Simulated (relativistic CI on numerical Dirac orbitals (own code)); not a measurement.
Line list: Electric-dipole lines, N3+

Method of calculation: Dirac-Coulomb-Breit CI, separate exchange-only KLI orbitals for each configuration, model QED (radiative potential, 1s self-energy scaled to tabulated hydrogen-like ionisation energies), valence Slater integrals scaled by 0.85, configuration energies shifted to the measured levels that pair with them (semi-empirical) (own radial code, finite nucleus).

Configurations in the expansion (outside the closed core 1s2): 2s2, 2s 2p, 2p2, 2s 3s, 2s 3p, 2s 3d, 2p 3s, 2p 3p, 2s 4s, 2p 3d, 2s 4p, 2s 4d, 2s 4f, 2s 5s, 2s 5p, 2s 5d, 2s 5g, 2s 5f, 2s 6s, 2s 6p, 2s 6d, 2p 4s, 2p 4p, 3s2, 3s 3p, 3p2. Levels of other configurations are missing.

```
λ computed (nm)  λ measured (nm)  Miss (%)             Lower             Upper   A (s⁻¹)  log gf  S velocity/length
         22.549                              2s 2p 3P°_1 [3]   2s 4d 3D_2 [49]  8.48e+09   -0.49               0.91
         22.556                              2s 2p 3P°_2 [4]   2s 4d 3D_3 [50]  1.13e+10   -0.22               0.91
         24.647           24.721      +0.3      2s2 1S_0 [1]  2s 3p 1P°_1 [13]  1.39e+10   -0.42               0.89
         25.876           26.045      +0.7   2s 2p 1P°_1 [5]   2s 4d 1D_2 [54]  1.02e+10   -0.29               0.88
         26.879           27.099      +0.8   2s 2p 1P°_1 [5]   2p 3p 1D_2 [39]  1.06e+10   -0.24               0.85
         28.240           28.556      +1.1   2s 2p 1P°_1 [5]   2p 3p 1P_1 [25]  1.11e+10   -0.40               0.52
         28.342           28.342       0.0   2s 2p 3P°_0 [2]   2s 3d 3D_1 [17]  1.69e+10   -0.21               0.97
         28.347           28.346       0.0   2s 2p 3P°_1 [3]   2s 3d 3D_2 [18]  2.28e+10    0.14               0.97
         28.347           28.347       0.0   2s 2p 3P°_1 [3]   2s 3d 3D_1 [17]  1.27e+10   -0.34               0.97
         28.357                              2s 2p 3P°_2 [4]   2s 3d 3D_3 [19]  3.04e+10    0.41               0.97
         28.358           28.358       0.0   2s 2p 3P°_2 [4]   2s 3d 3D_2 [18]  7.61e+09   -0.34               0.97
         29.814           29.782    -0.1 †      2p2 3P_2 [8]  2p 3d 3P°_2 [51]  1.10e+10   -0.14               0.87
         30.064                                 2p2 1D_2 [9]  2p 3d 1F°_3 [60]  2.33e+10    0.34               1.02
         30.301           30.301       0.0      2p2 3P_0 [6]  2p 3d 3D°_1 [43]  2.05e+10   -0.07               0.99
         30.305           30.305       0.0      2p2 3P_1 [7]  2p 3d 3D°_2 [44]  2.77e+10    0.28               0.99
         30.308           30.308       0.0      2p2 3P_1 [7]  2p 3d 3D°_1 [43]  1.55e+10   -0.19               0.99
         30.312           30.312       0.0      2p2 3P_2 [8]  2p 3d 3D°_3 [45]  3.70e+10    0.55               0.99
         30.316           30.316       0.0      2p2 3P_2 [8]  2p 3d 3D°_2 [44]  9.33e+09   -0.19               0.99
         31.474           30.032    -4.6 †      2p2 1D_2 [9]  2s 4f 1F°_3 [47]  2.04e+10    0.33               1.08
         32.430                                 2p2 1D_2 [9]  2p 3d 1D°_2 [38]  1.37e+10    0.03               0.88
         33.187           33.505      +1.0   2s 2p 1P°_1 [5]   2s 3d 1D_2 [20]  1.98e+10    0.21               0.99
         34.837           35.306      +1.3     2p2 1S_0 [10]  2p 3d 1P°_1 [59]  2.35e+10    0.11               0.89
         74.504                              2s 3d 3D_2 [18]  2s 5f 3F°_3 [71]  1.54e+09   -0.05               0.92
         74.507                              2s 3d 3D_3 [19]  2s 5f 3F°_4 [72]  1.74e+09    0.11               0.92
         78.013           76.515      -1.9      2s2 1S_0 [1]   2s 2p 1P°_1 [5]  2.28e+09   -0.21               0.97
         79.690           79.468      -0.3   2s 3d 1D_2 [20]  2s 5f 1F°_3 [78]  1.82e+09    0.08               0.89
         91.805           90.806      -1.1  2s 3p 1P°_1 [13]   2s 4d 1D_2 [54]  1.26e+09   -0.10               1.15
         92.326           92.322       0.0   2s 2p 3P°_2 [4]      2p2 3P_2 [8]  1.38e+09   -0.06               0.84
         95.452                             2s 3p 3P°_1 [15]   2s 4d 3D_2 [49]  1.16e+09   -0.10               1.03
         95.480                             2s 3p 3P°_2 [16]   2s 4d 3D_3 [50]  1.57e+09    0.18               1.03
         103.61                              2s 3d 3D_3 [19]  2s 4f 3F°_4 [58]  4.50e+09    0.81               0.93
         103.61           103.61       0.0   2s 3d 3D_2 [18]  2s 4f 3F°_3 [57]  4.00e+09    0.65               0.93
         103.62           103.62       0.0   2s 3d 3D_1 [17]  2s 4f 3F°_2 [56]  3.78e+09    0.48               0.93
         106.67                              2s 3d 1D_2 [20]  2p 3d 1F°_3 [60]  3.51e+09    0.62               1.02
         125.14           127.03      +1.5  2s 3p 3P°_2 [16]   2p 3p 3D_3 [28]  4.33e+08   -0.15               1.06
         126.83           107.87   -14.9 †   2s 3d 1D_2 [20]  2s 4f 1F°_3 [47]  9.85e+08    0.22               0.69
         160.13           171.85      +7.3   2s 2p 1P°_1 [5]      2p2 1D_2 [9]  3.08e+08   -0.23               1.20
         217.46           307.92   +41.6 †  2s 4f 1F°_3 [47]   2s 5g 1G_4 [76]  7.23e+08    0.66               0.97
         247.84           247.84       0.0   2s 4d 1D_2 [54]  2s 5f 1F°_3 [78]  7.27e+08    0.67               1.01
         352.71           346.44      -1.8  2p 3s 3P°_2 [23]   2p 3p 3P_2 [32]  9.98e+07   -0.03               0.54
         357.81           347.97      -2.8   2s 3s 3S_1 [11]  2s 3p 3P°_2 [16]  1.01e+08   -0.01               0.97
         358.24           348.40      -2.7   2s 3s 3S_1 [11]  2s 3p 3P°_1 [15]  9.99e+07   -0.24               0.97
         368.56           374.86      +1.7  2p 3s 1P°_1 [24]   2p 3p 1D_2 [39]  1.18e+08    0.08               0.97
         420.37           405.89      -3.4  2s 3p 1P°_1 [13]   2s 3d 1D_2 [20]  6.07e+07   -0.09               0.79
         490.26           520.57      +6.2  2p 3s 3P°_2 [23]   2p 3p 3D_3 [28]  4.45e+07    0.05               1.33
```

Wavelengths are those in vacuum, and terms are leading LS components. Brackets give the number of a level in order of energy, since labels repeat. Lines are ranked by strength, with weight on those to low levels. Left out are lines of configurations that were not tied to measured data; lines across small gaps between configurations; lines whose two gauges differ by over a factor of 2; and lines with a level that could not be paired with a measured one, unless their gap is large beside the errors found. The table gives the 45 that rank highest among the others. Strong lines can therefore be missing, and weak ones appear. Only the lowest 102 of 112 levels were kept, so lines to higher ones, which can be the strongest, are missing. Levels whose partners in the same complex of configurations lie outside the list can be far off, and so can their lines. Rates are taken at the computed energies, electric ones in the length gauge. A velocity-to-length ratio far from 1 marks an uncertain rate.

Some lines that rank lower, and whose computed interval differs from the measured one by 3.5 % or more:

```tsv
λ computed (nm)	λ measured (nm)	Miss (%)	Lower	Upper	A (s⁻¹)
111.32	124.74	+12.1 †	2p 3p 3S_1 [29]	2p 4s 3P°_2 [91]	3.67e+08
121.37	108.63	-10.5 †	2s 3p 3P°_1 [15]	2p 3p 3S_1 [29]	4.28e+08
121.42	108.67	-10.5 †	2s 3p 3P°_2 [16]	2p 3p 3S_1 [29]	7.32e+08
324.87	312.83	-3.7	2p 3p 3D_2 [27]	2s 4f 3F°_3 [57]	2.91e+07
326.34	314.21	-3.7	2p 3p 3D_3 [28]	2s 4f 3F°_4 [58]	3.25e+07
489.97	520.19	+6.2	2p 3s 3P°_1 [22]	2p 3p 3D_2 [27]	3.37e+07
566.38	638.25	+12.7	2s 3s 1S_0 [12]	2s 3p 1P°_1 [13]	2.16e+07
653.29	1771.0	+171.1 †	2p 3p 3S_1 [29]	2s 4p 3P°_1 [41]	2.45e+07
653.91	1774.7	+171.4 †	2p 3p 3S_1 [29]	2s 4p 3P°_2 [40]	2.47e+07
804.87	835.41	+3.8	2s 4s 1S_0 [33]	2s 4p 1P°_1 [46]	2.39e+07
1395.3	1312.4	-5.9	2s 4p 1P°_1 [46]	2s 4d 1D_2 [54]	6.73e+06
2318.2	2458.1	+6.0	2s 5p 1P°_1 [66]	2s 5d 1D_2 [77]	4.59e+06
```

The measured wavelength is the one that follows from the two measured levels. The miss is the computed interval less the measured one, in per cent of the measured one, so a positive miss means too short a wavelength. Of the 57 lines shown, 46 have both levels paired with measured ones; the size of their miss is 1.6 % in the median and 171.4 % at most. For the 37 without † the median is 1.1 % and the largest 12.7 %. The shifts of the configurations were fitted to measured levels, so small misses prove little. Even a pair in which no doubt was found can be wrongly paired or wrongly tabulated, most likely where its miss stands apart from the others of its configuration. The computed wavelengths are no substitute for measured ones, and since a rate goes as the third or a higher power of the interval, an error in the interval enters the rate several times over. A blank means that a level of the line was not paired with a measured one, not that no measurement exists; such lines were not tested and can miss by more.

† marks a line with a level whose pairing or tabulated value may be wrong. The reasons (energies in cm⁻¹) are:
- 2p 3p 3S_1 [29]: the tabulated value was read from a scan.
- 2s 4f 1F°_3 [47]: the computed level holds only 56 % of that term; the tabulated value was read from a scan.
- Under 70 % of the computed level belongs to the term named: 2s 4p 3P°_2 [40] (67 %), 2s 4p 3P°_1 [41] (68 %), 2p 3d 3P°_2 [51] (66 %).

Configurations with paired levels, all but the ground configuration, were shifted by the median error of the pairs that the fit used. It passed over far pairs, so a shift can rest on a single level. Where that level is wrongly paired or wrongly tabulated, the shifted configuration takes over the error and still seems to agree. The other configurations borrow a shift and can be off by several thousand cm⁻¹ or more. Rates follow the energies as ν³ (E1, M1) or ν⁵ (E2). Over the whole run, shown here or not, 66 excited levels up to 584662 cm⁻¹ could be paired with measured ones (the extract of the measured tables used here holds 68 up to that energy). Computed and measured energies differ by 774 cm⁻¹ on average and 13509 at most. Of these pairs 8 are doubtful; for the other 58 the mean difference is 462 cm⁻¹ and the largest 2510. The shifts were fitted to measured levels, so these figures are no test of a prediction. Levels without a partner can miss by more.

The 5 pairs that miss most, in cm⁻¹ above the ground level. Purity is the weight of the leading LS term in the computed level. A pair is called doubtful where the pairing or the tabulated value may be wrong.

```tsv
Level	Measured	Computed	Miss	Purity (%)	Paired by	Pairing
2s 2p 1P°_1	130694	128184	-2510	99	term	no doubt found
2p2 1S_0	235369	233384	-1985	94	term	no doubt found
2p 3d 3F°_2	495406	497381	+1975	90	term	no doubt found
2p 3p 3S_1	498046	488383	-9663	74	term	doubtful: the tabulated value was read from a scan
2s 4f 1F°_3	521863	508354	-13509	56	term	doubtful: the computed level holds only 56 % of that term; the tabulated value was read from a scan
```

Measured levels: Moore, Selected Tables of Atomic Spectra, NSRDS-NBS 3, section 4. The table was read from a scan.

Cost: the calculation behind this needed 1.3 s of wall time on one thread of Arm Neoverse V1. The host was shared with other jobs.
